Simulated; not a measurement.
Reactions of `N[SiH](F)[CH2][AlH2]`.

Gas-phase electronic energies from the program, PBE0-D4/def2-TZVP geometries. CCSD(T)/CBS is the MP2 limit (def2-TZVPP, def2-QZVPP) plus CCSD(T) − MP2 in def2-TZVPP, frozen cores. This one scheme is used for every species, atoms too. Open shells (•) are unrestricted, without spin–orbit coupling. Spin–orbit coupling would lower the free atoms: a little for Al, C, F, Si. For Se outer-core shells are correlated without core-valence functions, so the limit isn't a true one: a few kJ/mol of doubt a bond, and 10 to 20 or more in all where bonds break to atoms. Scalar relativity is left out up to krypton. Each species was taken in one conformer, which may not be the lowest. Close contacts that the SMILES don't draw, and that count in the energies: Al···F 2.03 Å in `N[SiH](F)[CH2][AlH2]`; H···Al 1.95 Å in `BN([SiH3])[CH2][AlH2]`.

Q: Order these by ΔE at CCSD(T)/CBS, lowest first. (Estimate.)
A. `N[SiH](F)[CH2][AlH2]` → Al• + C• + F• + 7 H• + N• + Si•
B. `N[SiH](F)[CH2][AlH2]` + `BN[SiH3]` → `BN([SiH3])[CH2][AlH2]` + `N[SiH2]F`
C. `N[SiH](F)[CH2][AlH2]` + CH₃NH₂ → `CN[SiH](N)F` + `[CH3][AlH2]`
D. `N[SiH](F)[CH2][AlH2]` + `OCF` → `N[SiH](F)OCF` + `[CH3][AlH2]`
E. `N[SiH](F)[CH2][AlH2]` + `CB(C)O` → `C[SiH](N)[CH2][AlH2]` + `CB(O)F`
F. `N[SiH](F)[CH2][AlH2]` → `[CH3][AlH2]` + `N[Si]F`
G. `N[SiH](F)[CH2][AlH2]` + H₂Se → `N[SiH](F)[SeH]` + `[CH3][AlH2]`
H. `N[SiH](F)[CH2][AlH2]` + `N[SiH](O)S[SiH3]` → `N[Si@H](F)S[Si@@H](N)O` + `[AlH2][CH2][SiH3]`

A: D (-64.3 kJ/mol), C (-29.7 kJ/mol), G (-17.6 kJ/mol), H (+16.4 kJ/mol), E (+37.1 kJ/mol), B (+107.7 kJ/mol), F (+180.5 kJ/mol), A (+4186.4 kJ/mol).

Largest T1 diagnostic: 0.018, for Al•.

Wall times of runs on species here (3 to 15 atoms): PBE0-D4/def2-TZVPP single point (18 runs), 0.56 to 5.5 s each on 2 to 4 threads, plus one NVIDIA H100 GPU for one of the runs; CCSD(T)/def2-QZVPP single point (3 runs), 7.5 s to 6.2 min each on 2 threads. They ran on various AMD EPYC, Arm Neoverse and Intel Xeon processors (where recorded). Some hosts and some GPUs were shared, and the program was a development build.
